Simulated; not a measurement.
C2H5BO can be A, `BC(C)=O`, or B, `OC1BC1`.

Isolated molecules relaxed with PBE0-D4/def2-TZVP; ΔE leaves out vibrations. CCSD(T)/CBS adds triple-zeta CCSD(T) − MP2 to the extrapolated MP2 energy (def2 sets, frozen cores). DFT in def2-TZVPP. B3LYP here is the variant with VWN-RPA as its local correlation; programs differ in this. One conformer a species, not always the lowest. Close contacts that the SMILES don't draw, and that count in the energies: O···B 1.75 Å in `BC(C)=O`.

A:

Z-matrix (Å, degrees):
```
B
O 1 1.752
C 1 1.522 2 43.8
H 1 1.194 2 111.7 3 -109.2
H 1 1.194 2 111.7 3 109.2
C 3 1.468 1 156.3 2 179.9
H 6 1.094 3 108.7 1 57.4
H 6 1.091 3 111.8 1 179.8
H 6 1.094 3 108.6 1 -57.8
```

B:

```xyz
9

O    -1.641    0.394    0.312
C    -0.289    0.132    0.547
B     0.807    0.902   -0.181
C     0.605   -0.580   -0.484
H    -2.122   -0.436    0.387
H    -0.051   -0.199    1.561
H     1.285    1.933   -0.513
H     0.209   -0.728   -1.492
H     1.196   -1.419   -0.137
```

(1) Which isomer does CCSD(T)/CBS put lower? Give the gap. (Estimate.)

(2) Give E(B) − E(A) in kJ/mol with MP2/def2-TZVPP, BLYP-D4, PBE-D4, B3LYP-D4, CCSD(T)/def2-SVP, B2PLYP, r2SCAN-D4. (Estimate.)

(3) Does the order hold for the free energy at 298.15 K (harmonic terms from PBE0-D4)? (An estimate is asked.)

Largest T1 diagnostic: 0.017.

Results:

(1) The program gave: A, by 108.8 kJ/mol.

(2) The program gave: MP2/def2-TZVPP 113.6, BLYP-D4 127.9, PBE-D4 115.3, B3LYP-D4 116.1, CCSD(T)/def2-SVP 129.7, B2PLYP 118.7, r2SCAN-D4 113.7. None reverses the order clearly.

(3) Computed: Yes: G(B) − G(A) = +112.5 kJ/mol, for one conformer each.

From BLYP to BHLYP (50 % exact exchange), in def2-TZVPP and without D4, E(B) − E(A) moves by −22.6 kJ/mol. In def2-TZVPP, CCSD(T) changes the Hartree–Fock value by +8.5 kJ/mol (the triples alone add +6.5 kJ/mol) and MP2 changes it by +6.0 kJ/mol.

Wall times of runs on species here (9 atoms): BLYP-D4/def2-TZVPP single point (2 runs), 1.6 to 2.4 s each; PBE0-D4/def2-TZVPP single point (2 runs), 2 to 2.7 s each; CCSD(T)/def2-SVP single point (2 runs), 1.9 to 2.8 s each; r2SCAN-D4/def2-TZVPP single point (2 runs), 3.7 to 4.9 s each; PBE0-D4/def2-TZVP relaxation (2 runs), 23 to 24 s each; PBE0-D4/def2-TZVP vibrational analysis (2 runs), 78 s to 1.7 min each. They ran on 2 threads of Arm Neoverse V1 or Arm Neoverse V2. The hosts were shared, and the program was a development build.
